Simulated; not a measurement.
The first iterations of a band of CH3ClF2OSSi (10 atoms, charge 0, multiplicity 1).

Theory: RKS PBE/6-31G.

```json
{
  "movable images": "8",
  "climbing image": "no",
  "spring": "5.0 eV/Å²",
  "optimiser": "quadratic models (default)",
  "start path": "IDPP",
  "force threshold": "0.05 eV/Å",
  "iteration limit": "27",
  "end points": "relaxed"
}
```

Image 0:

```xyz
10
Properties=species:S:1:pos:R:3
O 0.975 -1.763 0.009
Si -0.184 -0.519 0.189
F -1.718 -0.985 -0.394
S -0.342 0.039 2.335
C 0.497 0.875 -0.961
F 0.405 0.461 -2.313
Cl -0.535 2.439 -0.721
H 0.879 -2.664 0.383
H -1.428 0.897 2.219
H 1.534 1.169 -0.742
```

Image 9:

```xyz
10
Properties=species:S:1:pos:R:3
O -0.021 -1.758 -0.635
Si -0.331 -0.287 0.169
F -1.997 0.101 0.147
S 0.300 -0.239 2.313
C 0.628 1.058 -0.818
F 2.020 0.833 -0.604
Cl 0.248 0.951 -2.649
H -0.163 -2.639 -0.227
H -0.989 -0.159 2.829
H 0.388 2.089 -0.522
```

| iteration | highest image above the first end (eV) | largest band force component (eV/Å) |
| --- | --- | --- |
| 1 | 0.421 | 1.872 |
| 2 | 0.165 | 0.466 |

Task: Does the band converge within its limit, and where does its top end?

Result: The forces met the threshold. It ended after 6 iterations with the highest image 0.118 eV above the first end. No image climbed, so the highest image needn't sit at the top of the path. Limits of this set-up: no polarisation functions.

The run took 4.6 min on 1 thread of Arm Neoverse V1 (shared host), peak memory 0.14 GiB.
